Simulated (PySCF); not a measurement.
**AtO and its ions**

PBE0; At aug-cc-pVDZ-PP with ECP60, O aug-cc-pVDZ; scalar-relativistic core potentials (PySCF 2.14). Neutral (UKS): doublet (π ↑), Re = 2.014 Å, ωe = 619 cm⁻¹, De = 2.11 eV, HOMO -7.10 eV, LUMO -4.26 eV.

AtO⁻ (UKS): singlet (closed shell), Re = 2.068 Å, ωe = 562 cm⁻¹. The energies at the minima are -337.55049 hartree for AtO and -337.63434 for AtO⁻.

(1) Work out the adiabatic electron affinity, without and with harmonic zero-point energies (1 hartree = 27.2114 eV, 1 eV = 8065.5 cm⁻¹), and the change of the bond length.

Spin–orbit coupling is left out, which matters for elements this heavy, above all for dissociation energies. States were picked by a PBE0 search and need not be the measured ground states.

## Answers

(1) At PBE0: 0.08385 hartree = 2.282 eV between the minima; the zero-point term (619.0 − 562.0)/2 cm⁻¹ = +0.004 eV makes it 2.285 eV. Re changes by +5.4 pm against the neutral. The electron enters a π orbital, and the longer bond of the ion fits an antibonding orbital, or a change in how ionic the bond is.
